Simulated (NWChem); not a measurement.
Species: GaH2OClF2; SMILES of its parts O.[F][Ga]([F])[Cl]

```xyz
7

Ga     0.0034    -0.1575     0.1739
F      1.5027    -0.9561     0.6975
F     -1.4897    -0.9802     0.6795
Cl    -0.0090     1.9406    -0.2403
O      0.0139    -1.3039    -1.5762
H     -0.7629    -1.8803    -1.3995
H      0.7983    -1.8720    -1.4079
```
Atoms are numbered in this order, from 1.

Level: PBE-D3(BJ)/def2-SVP (NWChem), optimised geometry, unscaled harmonic frequencies. 

```csv
frequency (cm⁻¹),IR intensity (km/mol)
76,0.1
103,6.6
138,2.1
177,47.9
194,70.1
300,76.8
345,12.9
419,53.7
600,222.1
642,12.2
660,111.4
711,62.2
1565,70.1
3595,65.1
3685,150.9
```

```json
{
  "zero_point_energy": "18.9 kcal/mol",
  "thermal correction to the enthalpy at 298.15 K (with zero-point energy)": "24.4 kcal/mol",
  "heat capacity Cv": "23.9 cal/(mol K)",
  "entropy at 298.15 K and 1 atm (symmetry number 1)": "88.6 cal/(mol K)",
  "dipole_moment": "3.82 D"
}
```

Rigid rotor and harmonic oscillator; modes under 100 cm⁻¹ make the entropy uncertain.
